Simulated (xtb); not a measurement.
B2F3, charge +1, singlet, geometry from GFN2-xTB (a state made from the parent by changing its charge), atoms displaced at random by about 0.05 Å a coordinate. Base run: GFN1-xTB (xtb 6.7.1).

xtb was given this input:
```
$ xtb mol.xyz --gfn 1 --chrg 1 --opt --json

# file mol.xyz
5

F      2.31098886    -0.24274197    -0.01377098
B      1.13013454    -0.13315242    -0.04277601
B     -0.63391717     0.02764287    -0.06635299
F     -1.03233281     1.24188933     0.13191528
F     -1.44888283    -1.01480322    -0.17762008
```

Variants of this job, named by their change:

```tsv
change	ΔE vs base (mEh)	optimiser steps
base	0.000	10
alpb = ether	…	11
opt level = tight	0.000	10
alpb = acetone	…	10
opt level = vtight	0.000	12
opt level = sloppy	0.013	7
engine = lbfgs	0.001	-
opt level = extreme	0.000	13
opt level = lax	0.013	7
opt level = loose	0.013	7
```

Question: Fill in the missing entries.

Answer: 
- alpb = ether, ΔE vs base (mEh): -66.012
- alpb = acetone, ΔE vs base (mEh): -70.703
